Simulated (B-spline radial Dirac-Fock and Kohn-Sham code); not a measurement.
# X-ray emission lines of Bh³⁺

System: the Bh³⁺ ion, [Rn] 5f14 6d4 (predicted ground configuration).

The computed values come from a radial finite-basis atomic code: Dirac-Fock energy differences between relaxed states, corrected for Breit and QED terms. A line energy is the difference of two single-hole energies; the list is a selection of electric-dipole transitions between resolved j subshells. Correlation and solid-state effects are left out.

```
 line  energy (eV)  wavelength (Å)
 K-N3     167090.8        0.074202
 K-N2     166528.8        0.074452
 K-M3     162307.8        0.076388
 K-M2     160312.3        0.077339
 K-L3     144386.1        0.085870
 K-L2     136103.5        0.091096
L1-O3      33398.6         0.37123
L2-O4      32501.0         0.38148
L1-N3      32032.5         0.38706
L1-N2      31470.5         0.39397
L2-N4      31343.0         0.39557
L2-N1      30195.3         0.41061
L1-M3      27249.5         0.45500
L2-M4      26939.4         0.46023
L1-M2      25254.0         0.49095
L3-O5      24240.8         0.51147
L3-O1      23818.6         0.52054
L2-M1      23724.9         0.52259
L3-N5      23155.6         0.53544
L3-N4      23060.4         0.53765
```
